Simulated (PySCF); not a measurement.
AlH5O2S, neutral, multiplicity 1. Atoms are numbered in the order given.

```xyz
9

Al     0.8365     0.2845    -0.1991
H      1.9503    -0.8073    -0.4911
O      0.9809     1.4124     1.0849
H      1.6207     1.3410     1.7939
O     -0.1921     0.8125    -1.4949
H     -0.3071     1.7447    -1.6907
S     -1.1332    -1.3095     0.4509
H     -1.5979    -0.5389    -0.5707
H     -0.7208    -2.2853    -0.3885
```
Charge 0, spin multiplicity 1.

Geometry optimised at PBE0-D3(BJ)/def2-SVP. Other conformers were not sampled.

The numbers are results of PBE0/def2-TZVP (PySCF), not measurements.

ESP charges are fitted to the potential on shells at 1.4 to 2.0 van der Waals radii. Atomic charges (e):

```json
[
 {"atom": "Al1", "ESP fit": "0.90", "Mulliken": "0.51"},
 {"atom": "H2", "ESP fit": "-0.31", "Mulliken": "-0.14"},
 {"atom": "O3", "ESP fit": "-0.76", "Mulliken": "-0.58"},
 {"atom": "H4", "ESP fit": "0.37", "Mulliken": "0.31"},
 {"atom": "O5", "ESP fit": "-0.86", "Mulliken": "-0.63"},
 {"atom": "H6", "ESP fit": "0.45", "Mulliken": "0.32"},
 {"atom": "S7", "ESP fit": "-0.19", "Mulliken": "-0.25"},
 {"atom": "H8", "ESP fit": "0.22", "Mulliken": "0.25"},
 {"atom": "H9", "ESP fit": "0.19", "Mulliken": "0.21"}
]
```
